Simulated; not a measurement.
(1) Predict a relaxed structure of Co(OMe)2 (C₂H₆CoO₂), charge 0, quartet, at r2SCAN-D4/def2-SVP.

Results:

(1) 
```xyz
11

Co   -0.033    0.017   -0.014
O    -0.943   -0.827    1.154
C    -1.648   -1.525    2.106
H    -1.144   -1.489    3.093
H    -1.758   -2.593    1.830
H    -2.668   -1.111    2.240
O     0.888    0.855   -1.177
C     1.657    1.520   -2.103
H     2.670    1.077   -2.185
H     1.784    2.588   -1.833
H     1.198    1.486   -3.112
```
Point group D3d (tolerance 0.1 Å). The metal has 2 neighbours: O 1.70 Å, O 1.70 Å. This is one stationary point.

Run time: the r2SCAN-D4/def2-SVP relaxation behind this (11 atoms in its input) took 31 s on 4 threads of AMD EPYC 9R14. The host was shared with other jobs. The program was a development build.
